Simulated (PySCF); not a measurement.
## Calculated properties of `C=N[Si@H](NC)N(C)[SiH2]C`

C4H15N3Si2.
SMILES with atom numbers: `[CH2:1]=[N:2][Si@H:3]([NH:4][CH3:5])[N:6]([CH3:7])[SiH2:8][CH3:9]` (hydrogens: H10, H11 on C1; H12 on Si3; H13 on N4; H14, H15, H16 on C5; H17, H18, H19 on C7; H20, H21 on Si8; H22, H23, H24 on C9)

Among its groups: Si–H bond and C–Si bond.

GFN2-xTB geometry:

```yaml
Point_group_of_the_GFN2-xTB_geometry: C1
Rotational_constants_A_B_C_of_the_GFN2-xTB_geometry: 1.468, 0.916, 0.605 GHz
```

**PBE0/pcSseg-1 ground state and GIAO shieldings, non-relativistic (PySCF)**

```yaml
Dipole_moment: 0.82 D
HOMO_energy: -6.38 eV
LUMO_energy: -0.77 eV
HOMO–LUMO_gap: 5.61 eV
Lowest_Hirshfeld_atomic_charge: -0.27 e on N6
Highest_Hirshfeld_atomic_charge: +0.42 e on Si3
13C_chemical_shifts_computed_TMS_as_zero_by_class: 174.6 (C1), 33.9 (C7), 31.6 (C5), -0.2 (C9) ppm
1H_chemical_shifts_computed_TMS_as_zero_by_class: 8.78 (H11), 8.59 (H10), 5.01 (H12), 4.94 (H21), 4.59 (H20), 2.97 (H14/H15/H16), 2.84 (H17/H18/H19), 0.88 (H13), 0.07 (H22/H23/H24) ppm
Isotropic_shieldings_of_nuclei_other_than_C_and_H_by_class: -156 (N2), 228 (N4), 234 (N6), 376 (Si8), 385 (Si3) ppm
Mayer_bond_orders_between_heavy_atoms: C1–N2 1.98, N2–Si3 0.91, Si3–N4 1.04, N4–C5 0.98, Si3–N6 0.89, N6–C7 0.95, N6–Si8 0.93, Si8–C9 0.96
```

Monoisotopic mass (most abundant isotopes): 161.0805 u.

In atomic units the dipole is 0.32 e·bohr (1 au = 2.5417 D). A dipole of 0.82 D is allowed in C1, and pure rotational transitions are dipole-allowed. The rotational constants make it an asymmetric top with κ = (2B − A − C)/(A − C) = -0.28, nearer the prolate limit (−1). With B = h/(8π²I), that is 505.379 GHz u Å² over I, the principal moments of inertia are 344.3, 551.7 and 835.6 u Å² (most abundant isotopes).

Isolated species at its GFN2-xTB geometry (one conformer only). NMR classes are plain means over equivalent atoms (diastereotopic ones count apart unless rotation or inversion swaps them), as if these changed places fast; in this geometry the members of some classes differ.

For the NMR shielding job (PBE0/pcSseg-1), on one thread of an Arm Neoverse N1, shared host with 64 logical CPUs at a one-minute load of 61, this took 2.2 min wall (with the writing of density and orbital grids) and 1.1 GiB of memory at its peak.

Conformer computed: `[CH2:1]=[N:2][Si@H:3]([NH:4][CH3:5])[N:6]([CH3:7])[SiH2:8][CH3:9]`: C1–N2–Si3–N4 -123°, N2–Si3–N4–C5 180°, N2–Si3–N6–C7 156°, Si3–N6–Si8–C9 -28°.
